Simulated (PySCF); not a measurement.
Here is a job for PySCF.
```python
from pyscf import gto, scf

mol = gto.M(
    atom='''
C    -0.30110318   -0.17867468   -0.02532892
C     0.97695770    0.13519787    0.07414826
Cl   -0.92698807   -1.74323116   -0.01125698
H    -1.06690448    0.62705555   -0.01162204
H     1.34826343    1.16414069   -0.02563831
''',
    basis='cc-pvdz',
    charge=-1,
    verbose=4,
)

mf = scf.RHF(mol)
mf.kernel()
g = mf.nuc_grad_method()
grad = g.kernel()
```

Question: What does this run give for the total energy, Mulliken (on the basis functions themselves) charges in atom order, HOMO energy?

Answer: 
```
Quantity                                                                                                       Result
------------------------------------------------------------------  -------------------------------------------------
total energy                                                                                             -536.2859 Eh
Mulliken (on the basis functions themselves) charges in atom order  C1 -0.24, C2 -0.36, Cl3 -0.26, H4 -0.06, H5 -0.08
HOMO energy                                                                                                  -1.45 eV
```
